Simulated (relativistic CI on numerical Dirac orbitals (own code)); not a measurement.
Method of calculation: Dirac-Coulomb-Breit CI, orbitals from a KLI potential per configuration, model QED, unscaled Slater integrals (own radial code, finite nucleus).

The strongest absorption lines from the ground level of an ion, among the configurations computed and to levels below about 48900 eV (vacuum wavelength in nm, gf): 0.03111 (0.85), 0.03112 (0.76), 0.03685 (0.57), 0.04839 (1.2), 0.04856 (2), 0.04856 (2.8), 0.06220 (0.66), 0.07829 (0.69).

**Question.** Which ion is it?
A. Og¹⁰⁷⁺
B. Og¹⁰⁹⁺
C. Fm⁹¹⁺
D. Mt¹⁰⁰⁺

**Answer.** B. Og¹⁰⁹⁺ has 9 electrons and the ground level 2s²2p⁵ ²P°3/2; the strongest line goes to 2s²2p⁴3d ²D5/2. The pattern of lines fixes the number of electrons, and along that sequence the line energies rise steadily with the charge (about as its square where n changes within one kind of shell, about linearly where n is kept but much faster in heavy ions where fine structure, which grows about as Z⁴, sets the gap, and irregularly where shells cross), which fixes Z. Configurations outside the model, such as inner-shell arrays, can give stronger lines. At this charge energies of transitions that change n are usually good to better than 1 %, and those within a shell (Δn = 0) to a few per cent.

LS names give the leading component of a level, which can be under half, so a name can repeat, a term be missing and a line seem to break the LS rules.

Time and hardware: the calculation behind this needed 0.73 s of wall time on one thread (processor not recorded).
